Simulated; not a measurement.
Bh I, 107 electrons, occupied as [Rn] 5f14 6d5 7s2.

Calculated with a radial shooting solver on a logarithmic mesh with Libxc functionals: scalar-relativistic Kohn-Sham, r2SCAN, spin-polarised, spherical densities, finite nucleus; open shells are filled with parallel spins first (spin-orbit coupling, left out, can overturn this in heavy ions); meta-GGA in the generalised Kohn-Sham scheme; Fermi nuclear charge, rms radius 5.97 fm (estimated from 0.836 A^(1/3) + 0.57 fm).

Energy parts (eV):
total: -1128869.01
kinetic: 1439907.14
electron-nucleus: -2960121.85
Hartree: 408357.11
exchange-correlation: -17011.41

Orbitals (lengths in bohr, moments of r in powers of bohr; <r^-3> diverges for s and p1/2):
orbital  occ.  eigenvalue (eV)  <r^-3>      <r>
1s down     1        -170036.5       -  0.01069
1s up       1        -170036.5       -  0.01069
2s up       1        -33893.62       -  0.04482
2s down     1        -33893.45       -  0.04482
2p up       3        -26264.70   93310  0.04411
2p down     3        -26264.55   93310  0.04411
3s up       1        -8978.607       -   0.1164
3s down     1        -8978.595       -   0.1164
3p up       3        -6923.060   24110   0.1246
3p down     3        -6923.044   24110   0.1246
3d up       5        -5546.358    2256   0.1146
3d down     5        -5546.271    2256   0.1146
4s up       1        -2500.578       -   0.2488
4s down     1        -2500.479       -   0.2488
4p up       3        -1832.584    6860   0.2754
4p down     3        -1832.518    6859   0.2754
4d up       5        -1305.598   601.7   0.2845
4d down     5        -1305.502   601.7   0.2845
4f up       7        -798.3805   140.3   0.2720
4f down     7        -798.2792   140.3   0.2720
5s up       1        -613.8314       -   0.4983
5s down     1        -613.5068       -   0.4984
5p up       3        -396.5137    1854   0.5704
5p down     3        -396.2613    1852   0.5706
5d up       5        -209.0111   141.4   0.6494
5d down     5        -208.8158   141.2   0.6493
6s up       1         -99.1787       -    1.061
6s down     1         -98.0809       -    1.051
6p up       3         -45.6502   311.5    1.345
6p down     3         -42.9582   330.0    1.320
5f up       7         -36.6263   21.45   0.8335
5f down     7         -36.0857   21.71   0.8254
7s up       1          -8.4808       -    2.788
7s down     1          -5.8154       -    3.112
6d up       5          -5.7043   10.77    2.146
6d down     0          -2.1052   9.955    2.352

The highest occupied level is 6d up at -5.704 eV. The electron density at the nucleus is 2.566e+07 e/bohr^3 (large components only).

The run behind this took 0.46 s (wall time) on one thread (processor not recorded).
